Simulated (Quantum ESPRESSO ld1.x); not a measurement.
Values are calculated unless marked as measured or tabulated.
All-electron atom: the radon ion Rn2+ in [Hg] 6p4 (the NIST ground configuration). Code: ld1.x of Quantum ESPRESSO 7.5. Model: scalar-relativistic Kohn-Sham, LDA (Slater exchange, Perdew-Wang correlation), spin-polarised, spherical densities, point nucleus; open shells are filled with parallel spins first.

Normalised radial functions P(r) = r R(r), r in bohr:

r	5p up	6s up	6p up
0.0009134	0.0033	0.0445	0.0012
0.001228	0.0053	0.0542	0.0019
0.001664	0.0086	0.0655	0.0032
0.002238	0.0139	0.0774	0.0051
0.003033	0.0226	0.0896	0.0083
0.004077	0.0360	0.0998	0.0132
0.005482	0.0567	0.1053	0.0208
0.007429	0.0888	0.1020	0.0325
0.009988	0.1339	0.0845	0.0490
0.01354	0.1957	0.0466	0.0717
0.0182	0.2668	-0.0114	0.0977
0.02447	0.3323	-0.0827	0.1216
0.03316	0.3572	-0.1454	0.1306
0.04459	0.2874	-0.1557	0.1047
0.06043	0.0747	-0.0745	0.0265
0.08124	-0.2372	0.0837	-0.0877
0.1092	-0.4803	0.2167	-0.1756
0.148	-0.3847	0.1639	-0.1375
0.199	0.1260	-0.0997	0.0523
0.2697	0.6652	-0.3165	0.2438
0.3626	0.5613	-0.1470	0.1836
0.4876	-0.2599	0.2940	-0.1364
0.6608	-1.1107	0.4619	-0.3926
0.8884	-1.2362	0.0363	-0.2341
1.204	-0.7594	-0.6168	0.2693
1.619	-0.2820	-0.8912	0.6934
2.176	-0.0601	-0.6932	0.7661
2.95	-0.0060	-0.3202	0.5190
3.966	-0.0003	-0.0870	0.2218
5.374	0.0000	-0.0113	0.0521
7.226	0.0000	-0.0006	0.0063

5p up: eigenvalue -147.84 eV, 3 radial nodes at r = 0.0652, 0.187, 0.450 bohr, <r> = 0.870 bohr, 90 % of the charge inside 1.25 bohr. 6s up: eigenvalue -41.364 eV, 5 radial nodes at r = 0.0173, 0.0702, 0.181, 0.402, 0.903 bohr, <r> = 1.80 bohr, 90 % of the charge inside 2.58 bohr. 6p up: eigenvalue -25.744 eV, 4 radial nodes at r = 0.0651, 0.186, 0.436, 1.04 bohr, <r> = 2.24 bohr, 90 % of the charge inside 3.23 bohr.

The run behind this needed 0.96 s of wall time on one thread (processor not recorded).
